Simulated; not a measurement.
One change: `F[SiH2]C[TeH]` becomes `F[SiH2][CH2][AlH2]`.

PBE0-D4/def2-TZVP geometries, multiplicity 1. Each molecule was computed in one conformer, which needn't be the lowest.

Elements past krypton have def2 core potentials.  Spin–orbit coupling is left out; it splits and shifts lone-pair levels of the heavy atoms by tenths of an eV.

| property | `F[SiH2]C[TeH]` |
| --- | --- |
| LUMO energy (ωB97M-V/def2-TZVPP) / eV | 0.88 |
| LUMO energy (B3LYP/def2-TZVPP) / eV | -1.13 |
| HOMO energy (B3LYP/def2-TZVPP) / eV | -6.08 |
| HOMO–LUMO gap (B3LYP/def2-TZVPP) / eV | 4.95 |
| size of the dipole moment (B3LYP/def2-TZVPP) / D | 1.72 |
| size of the dipole moment (ωB97M-V/def2-TZVPP) / D | 1.66 |

Problem. What does the change do to each property? (An estimate is asked.)

Solution. The program gave:
```json
{"property": "LUMO energy (ωB97M-V/def2-TZVPP) / eV", "`F[SiH2][CH2][AlH2]`": "-0.13", "shift": "-1.01"}
{"property": "LUMO energy (B3LYP/def2-TZVPP) / eV", "`F[SiH2][CH2][AlH2]`": "-1.94", "shift": "-0.81"}
{"property": "HOMO energy (B3LYP/def2-TZVPP) / eV", "`F[SiH2][CH2][AlH2]`": "-8.26", "shift": "-2.18"}
{"property": "HOMO–LUMO gap (B3LYP/def2-TZVPP) / eV", "`F[SiH2][CH2][AlH2]`": "6.32", "shift": "1.37"}
{"property": "size of the dipole moment (B3LYP/def2-TZVPP) / D", "`F[SiH2][CH2][AlH2]`": "1.43", "shift": "-0.29"}
{"property": "size of the dipole moment (ωB97M-V/def2-TZVPP) / D", "`F[SiH2][CH2][AlH2]`": "1.43", "shift": "-0.23"}
```

With PBE0 the HOMO falls by 2.19 eV and the LUMO falls by 0.82 eV, so the gap widens by about 1.37 eV. PBE moves the HOMO by -1.96 eV and ωB97M-V by -2.28 eV. Dipoles are sizes alone; their direction can turn.

B3LYP here is the variant with VWN-RPA as its local correlation; programs differ in this.

Positive LUMOs are unbound, so they and the gaps depend on the basis.

Wall-clock times of runs on species here (9 to 10 atoms): PBE0-D4/def2-TZVPP single point (2 runs), 2.3 to 4.3 s each on 2 to 4 threads; B97M-V/def2-TZVPP single point, 13 s on 2 threads; wB97M-V/def2-TZVPP single point (2 runs), 9.5 to 18 s each on 2 to 4 threads; PBE0-D4/def2-TZVP relaxation (2 runs), 23 to 46 s each on 2 to 4 threads; PBE0-D4/def2-TZVP vibrational analysis, 2.9 min on 2 threads. They ran on Arm Neoverse V1 or Arm Neoverse V2. The hosts were shared, so the times are rough. The program was a development build.
